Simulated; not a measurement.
# Molecular dynamics of ClH₅OSSn

Input file:

```yaml
crystal:
  periodic: [false, false, false]
  atoms:
    - { symbol: Sn, position_ang: [0.066794, -0.176958, -0.07796] }
    - { symbol: O, position_ang: [0.017818, -0.23869, 2.061335] }
    - { symbol: H, position_ang: [-0.801531, -0.008477, 2.52904] }
    - { symbol: H, position_ang: [1.618594, 0.190012, -0.699328] }
    - { symbol: H, position_ang: [-0.98277, 1.196861, -0.094015] }
    - { symbol: Cl, position_ang: [-1.299329, -1.672194, -1.350277] }
    - { symbol: S, position_ang: [1.226788, -2.511649, 1.142027] }
    - { symbol: H, position_ang: [0.109539, -3.237405, 0.908045] }
    - { symbol: H, position_ang: [0.502298, -1.413101, 2.04613] }
basis:
  gaussian: { orbitals: def2-SVP }
hamiltonian:
  xc: b3lyp
md:
  timestep: 0.5
  n_steps: 200
  ensemble: nve
  temperature: 300.0
  initial_velocities: maxwell_boltzmann
  seed: 3016
```

Run as:

```bash
$ dft run input.yaml --threads 2 --pin off --max-ram 3072MiB --backend cpu --events-out ev --progress --plain --runs-dir out
```

It starts at the highest image of a converged band, a first-order saddle point between two minima.

Output, in part (one step line in 7, the closing report, with atoms numbered from 0):

```
md step     0: t =     0.00 fs  T =   300.0 K  F+E_penalty+E_count = -31312.38685968 eV  E_kin = 0.271446 eV  conserved = -31312.11541368 eV  (25 SCF iters)
md step     7: t =     3.50 fs  T =   241.8 K  F+E_penalty+E_count = -31312.33318974 eV  E_kin = 0.218768 eV  conserved = -31312.11442221 eV  (28 SCF iters)
md step    14: t =     7.00 fs  T =   266.5 K  F+E_penalty+E_count = -31312.35532013 eV  E_kin = 0.241096 eV  conserved = -31312.11422449 eV  (27 SCF iters)
md step    21: t =    10.50 fs  T =   200.5 K  F+E_penalty+E_count = -31312.29563826 eV  E_kin = 0.181397 eV  conserved = -31312.11424141 eV  (28 SCF iters)
md step    28: t =    14.00 fs  T =   312.1 K  F+E_penalty+E_count = -31312.39830982 eV  E_kin = 0.282377 eV  conserved = -31312.11593265 eV  (27 SCF iters)
md step    35: t =    17.50 fs  T =   319.6 K  F+E_penalty+E_count = -31312.40436294 eV  E_kin = 0.289160 eV  conserved = -31312.11520245 eV  (29 SCF iters)
md step    42: t =    21.00 fs  T =   409.8 K  F+E_penalty+E_count = -31312.48593062 eV  E_kin = 0.370767 eV  conserved = -31312.11516347 eV  (27 SCF iters)
md step    49: t =    24.50 fs  T =   402.6 K  F+E_penalty+E_count = -31312.47796533 eV  E_kin = 0.364306 eV  conserved = -31312.11365934 eV  (29 SCF iters)
md step    56: t =    28.00 fs  T =   495.2 K  F+E_penalty+E_count = -31312.56285518 eV  E_kin = 0.448101 eV  conserved = -31312.11475419 eV  (27 SCF iters)
md step    63: t =    31.50 fs  T =   572.8 K  F+E_penalty+E_count = -31312.63415890 eV  E_kin = 0.518301 eV  conserved = -31312.11585831 eV  (27 SCF iters)
md step    70: t =    35.00 fs  T =   535.5 K  F+E_penalty+E_count = -31312.59858599 eV  E_kin = 0.484561 eV  conserved = -31312.11402452 eV  (29 SCF iters)
md step    77: t =    38.50 fs  T =   586.7 K  F+E_penalty+E_count = -31312.64506414 eV  E_kin = 0.530898 eV  conserved = -31312.11416659 eV  (29 SCF iters)
md step    84: t =    42.00 fs  T =   750.1 K  F+E_penalty+E_count = -31312.79483553 eV  E_kin = 0.678678 eV  conserved = -31312.11615766 eV  (28 SCF iters)
md step    91: t =    45.50 fs  T =   772.6 K  F+E_penalty+E_count = -31312.81517715 eV  E_kin = 0.699107 eV  conserved = -31312.11607052 eV  (29 SCF iters)
md step    98: t =    49.00 fs  T =   750.8 K  F+E_penalty+E_count = -31312.79337997 eV  E_kin = 0.679340 eV  conserved = -31312.11403971 eV  (29 SCF iters)
md step   105: t =    52.50 fs  T =   905.7 K  F+E_penalty+E_count = -31312.93580888 eV  E_kin = 0.819485 eV  conserved = -31312.11632424 eV  (27 SCF iters)
md step   112: t =    56.00 fs  T =   957.6 K  F+E_penalty+E_count = -31312.98287502 eV  E_kin = 0.866434 eV  conserved = -31312.11644100 eV  (27 SCF iters)
md step   119: t =    59.50 fs  T =   946.6 K  F+E_penalty+E_count = -31312.97156003 eV  E_kin = 0.856503 eV  conserved = -31312.11505667 eV  (27 SCF iters)
md step   126: t =    63.00 fs  T =   918.2 K  F+E_penalty+E_count = -31312.94452036 eV  E_kin = 0.830841 eV  conserved = -31312.11367932 eV  (27 SCF iters)
md step   133: t =    66.50 fs  T =   839.7 K  F+E_penalty+E_count = -31312.87346326 eV  E_kin = 0.759775 eV  conserved = -31312.11368797 eV  (27 SCF iters)
md step   140: t =    70.00 fs  T =   933.6 K  F+E_penalty+E_count = -31312.96240077 eV  E_kin = 0.844754 eV  conserved = -31312.11764690 eV  (27 SCF iters)
md step   147: t =    73.50 fs  T =   875.6 K  F+E_penalty+E_count = -31312.90961863 eV  E_kin = 0.792250 eV  conserved = -31312.11736869 eV  (27 SCF iters)
md step   154: t =    77.00 fs  T =   713.6 K  F+E_penalty+E_count = -31312.76055414 eV  E_kin = 0.645692 eV  conserved = -31312.11486181 eV  (27 SCF iters)
md step   161: t =    80.50 fs  T =   620.5 K  F+E_penalty+E_count = -31312.67429435 eV  E_kin = 0.561403 eV  conserved = -31312.11289123 eV  (27 SCF iters)
md step   168: t =    84.00 fs  T =   613.7 K  F+E_penalty+E_count = -31312.66880117 eV  E_kin = 0.555279 eV  conserved = -31312.11352210 eV  (27 SCF iters)
md step   175: t =    87.50 fs  T =   813.4 K  F+E_penalty+E_count = -31312.85388174 eV  E_kin = 0.735992 eV  conserved = -31312.11788958 eV  (27 SCF iters)
md step   182: t =    91.00 fs  T =   924.6 K  F+E_penalty+E_count = -31312.95416238 eV  E_kin = 0.836560 eV  conserved = -31312.11760268 eV  (26 SCF iters)
md step   189: t =    94.50 fs  T =   959.5 K  F+E_penalty+E_count = -31312.98337588 eV  E_kin = 0.868196 eV  conserved = -31312.11517964 eV  (27 SCF iters)
md step   196: t =    98.00 fs  T =   935.1 K  F+E_penalty+E_count = -31312.95899550 eV  E_kin = 0.846096 eV  conserved = -31312.11289934 eV  (27 SCF iters)
md step   200: t =   100.00 fs  T =  1092.7 K  F+E_penalty+E_count = -31313.10572334 eV  E_kin = 0.988670 eV  conserved = -31312.11705373 eV  (24 SCF iters)
Total energy: -31313.10599771 eV, -1150.7354206303 hartree
Atom 0 at     0.129042    -0.422462    -0.172547 Å, force    -0.238234     0.994678    -0.021258 eV/Å
Atom 1 at    -0.251147     0.339417     3.458328 Å, force     0.912701    -1.045398     0.519618 eV/Å
Atom 2 at    -1.148453     0.066221     3.652831 Å, force    -0.705778     0.110580    -0.015793 eV/Å
Atom 3 at     1.224878     0.349256    -1.284801 Å, force    -0.209548    -0.024660     0.265877 eV/Å
Atom 4 at    -0.761247     0.573413     0.964206 Å, force     0.326562    -0.290799    -0.507116 eV/Å
Atom 5 at    -1.460376    -1.447423    -1.603824 Å, force    -0.108440    -0.153219    -0.023259 eV/Å
Atom 6 at     1.317334    -2.161187     0.987918 Å, force     0.182811    -0.448970     0.272317 eV/Å
Atom 7 at     0.625213    -3.121526     0.332542 Å, force     0.019550    -0.056927     0.006712 eV/Å
Atom 8 at     0.227837    -0.454245     3.809756 Å, force    -0.179624     0.914714    -0.497098 eV/Å
Dipole moment:    -0.038472    -0.047803     0.399721 e Å
```

The run went to its last step. The conserved energy stayed within 0.38 meV per atom of its start (net change -0.18 meV per atom), so the integration is sound. The kinetic energy rose, since the run started high on the potential surface and went downhill. It ends in pieces (ClH3SSn + H2O), so much of that is their flight and rotation, not heat. A run of 0.1 ps of so small a system gives no equilibrium averages. The orbitals stay closed-shell, which can raise the energy where a bond breaks towards radicals; this wasn't checked here.

Between its relaxed ends the band would form Sn1–S7, O2–H9 and break Sn1–O2, S7–H9. These pairs go: Sn1–S7 2.88 → 2.40 Å, O2–H9 1.27 → 0.99 Å, Sn1–O2 2.14 → 3.73 Å, S7–H9 1.60 → 3.47 Å. In the last frame they stand as after the step (other bonds may differ from the relaxed reactants and products). It ends as ClH3SSn + H2O. Pairs count as bonded within 1.25 times the sum of covalent radii (0.12 Å more for H–H).

Last frame:

```xyz
9
Properties=species:S:1:pos:R:3
Sn 0.129 -0.422 -0.172
O -0.251 0.339 3.458
H -1.149 0.066 3.653
H 1.225 0.349 -1.285
H -0.761 0.573 0.964
Cl -1.460 -1.447 -1.604
S 1.317 -2.161 0.988
H 0.625 -3.122 0.333
H 0.228 -0.454 3.810
```

Run time: 9.8 min on 2 threads of Arm Neoverse V1, with other jobs on the host, peak memory 0.24 GiB.
